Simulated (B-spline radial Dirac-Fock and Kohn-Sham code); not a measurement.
# What relativity does to the binding energies of U²⁰⁺

System: the U²⁰⁺ ion, configuration 1s2 2s2 2p6 3s2 3p6 3d10 4s2 4p6 4d10 4f14 5s2 5p6 5d4.

Both columns are ΔSCF binding energies of the configuration average from a radial B-spline solver: non-relativistic Hartree-Fock with a point nucleus, and Dirac-Fock with a finite nucleus and the Coulomb interaction alone, averaged over the two j levels with weights 2j+1.

| shell | Hartree-Fock (eV) | Dirac-Fock (eV) | shift (eV) | shift (%) |
| --- | --- | --- | --- | --- |
| 1s | 101496.1 | 116785.4 | +15289.28 | +15.06 |
| 2s | 18100.6 | 22321.1 | +4220.54 | +23.32 |
| 2p | 17500.5 | 18955.4 | +1454.92 | +8.31 |
| 3s | 4938.7 | 6027.1 | +1088.41 | +22.04 |
| 3p | 4646.3 | 5065.5 | +419.17 | +9.02 |
| 3d | 4106.1 | 4079.5 | -26.58 | -0.65 |
| 4s | 1592.8 | 1891.6 | +298.81 | +18.76 |
| 4p | 1456.5 | 1567.6 | +111.11 | +7.63 |
| 4d | 1203.9 | 1195.3 | -8.63 | -0.72 |
| 4f | 854.8 | 820.1 | -34.68 | -4.06 |
| 5s | 652.8 | 734.9 | +82.09 | +12.57 |
| 5p | 592.7 | 621.6 | +28.94 | +4.88 |
| 5d | 493.9 | 491.0 | -2.88 | -0.58 |

Relativity binds 1s, 2s, 2p, 3s, 3p, 4s, 4p, 5s, 5p more strongly, among those listed most of all 2s in relative terms, and 3d, 4d, 4f, 5d more weakly, because the contracted s and p shells screen the nucleus better.

Values without a named source are computed, but for edge energies of neutral atoms, which are taken from tables.
